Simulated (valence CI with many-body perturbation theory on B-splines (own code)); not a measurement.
# Which ion has this spectrum?

A relativistic CI+MBPT calculation for an atom or ion with 32 electrons gives these levels (eV):

```csv
J,Parity,E,g
0,even,0.0,
1,even,1055.9,1.49
2,even,1062.7,1.15
2,odd,1271.2,1.49
1,odd,1295.9,1.12
2,odd,1358.6,0.75
1,odd,1394.6,0.84
2,odd,1563.3,1.28
3,odd,1566.0,1.10
1,even,1576.3,0.47
2,even,1584.2,1.10
3,even,1776.4,1.32
2,even,1791.1,1.04
3,even,1879.0,0.81
```

The energies are calculated, and their last digits are not significant.

(1) Which is it?
A. Cn80+
B. Fl82+
C. Ts85+
D. Lv84+

Answers

(1) B. Fl82+, ground level (4s^2 4p1/2^2) J=0.

Time and hardware: the run behind this took 3.8 min on one thread of Arm Neoverse V1. The host was shared with other jobs, which can slow a run.
